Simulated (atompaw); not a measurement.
# S (Z = 16) PAW (atompaw): all-electron and pseudo phase curves

atompaw 4.2.0.5 input, output lines left out:

```
S 16
GGA-PBE loggrid 1500 logderivrange -3 5 201
3 3 0 0 0 0
3 1 4
0 0 0
c
c
v
c
v
1
1.80 1.40 1.45 1.70
y
-0.4
n
y
1.8
n
custom rrkj vanderbiltortho gaussian
2 0 troulliermartins
1.80
1.80
1.80
1.80
```

The phase is arctan(r·u′/u) with u = r·R(r), unwrapped; energies in Ry, scanned from -3 to 5 Ry. A pole is an energy at which the radial function vanishes at the test radius. The pseudo phase is shifted by a multiple of π to meet the all-electron one at the reference energy, and phase errors are pseudo minus all-electron; the curves can meet again beyond the range given. Levels narrower than the energy grid can be missing from the lists of poles.

**Question.** For each channel, where are the poles, and over which energies does the pseudopotential scatter like the atom?

**Answer.**

```csv
channel,radius (bohr),reference energy (Ry),"poles, all-electron","poles, pseudo",unbroken range about the reference energy with phases within 0.05 rad,phase error 1 Ry above the reference energy (rad)
s,1.81,-1.26,1.42,"1.41, 4.79",below 3.8,+0.000
p,1.81,-0.52,2.58,2.58,the whole range,-0.000
```

Phases in the p channel:

```
E (Ry)  all-electron  pseudo
 -3.00         1.140   1.140
 -2.76         1.109   1.108
 -2.52         1.070   1.069
 -2.28         1.022   1.022
 -2.04         0.961   0.961
 -1.80         0.881   0.881
 -1.56         0.774   0.773
 -1.32         0.625   0.625
 -1.08         0.416   0.416
 -0.84         0.134   0.133
 -0.60        -0.205  -0.205
 -0.36        -0.536  -0.536
 -0.12        -0.802  -0.802
  0.12        -0.996  -0.996
  0.36        -1.134  -1.134
  0.60        -1.236  -1.236
  0.84        -1.312  -1.312
  1.08        -1.371  -1.371
  1.32        -1.418  -1.418
  1.56        -1.457  -1.457
  1.80        -1.490  -1.490
  2.04        -1.518  -1.518
  2.28        -1.543  -1.543
  2.52        -1.565  -1.565
  2.76        -1.586  -1.586
  3.00        -1.604  -1.605
  3.24        -1.622  -1.622
  3.48        -1.639  -1.639
  3.72        -1.655  -1.656
  3.96        -1.671  -1.672
  4.20        -1.687  -1.689
  4.44        -1.704  -1.705
  4.68        -1.720  -1.723
  4.92        -1.738  -1.741
```

Run time: the atompaw run behind this needed 0.73 s of wall time on one thread (processor not recorded).
